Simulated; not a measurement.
Results of a calculation; reference values are marked as such.
Q: The mean radii <r> (bohr) of the occupied orbitals of an atom or ion are listed with their occupations. Level of theory: scalar-relativistic Kohn-Sham, PW91, spin-polarised, spherical densities, point nucleus (a radial shooting solver on a logarithmic mesh with Libxc functionals).

orbital  occ.      <r>
1s up       1  0.01553
1s down     1  0.01553
2s up       1  0.06535
2s down     1  0.06535
2p up       3  0.05967
2p down     3  0.05967
3s up       1   0.1687
3s down     1   0.1687
3p up       3   0.1711
3p down     3   0.1711
3d up       5   0.1551
3d down     5   0.1551
4s up       1   0.3699
4s down     1   0.3699
4p up       3   0.3952
4p down     3   0.3952
4d up       5   0.4140
4d down     5   0.4137
4f up       7   0.4278
4f down     7   0.4270
5s up       1   0.8006
5s down     1   0.8008
5p up       3   0.9021
5p down     1   0.9041
5d up       5    1.099
5d down     5    1.104
6s up       1    1.778
6s down     1    1.767
6d up       2    2.786

Name the element and its charge. Open shells, if any, are filled with parallel spins first.

A: Z = 84, polonium, charge +4: Po4+ in [Kr] 4d10 4f14 5s2 5p4 5d10 6s2 6d2. The 1s radius gives Z: for a bare nucleus <r> = (2 gamma + 1)/(2Z) with gamma = sqrt(1 - (Z/c)^2), 0.01536 bohr for Z = 84, and screening makes it slightly larger (0.01553 here). The occupations add up to 80, and the charge is Z minus that.

The calculation behind this took 0.49 s of wall time on one thread (processor not recorded).
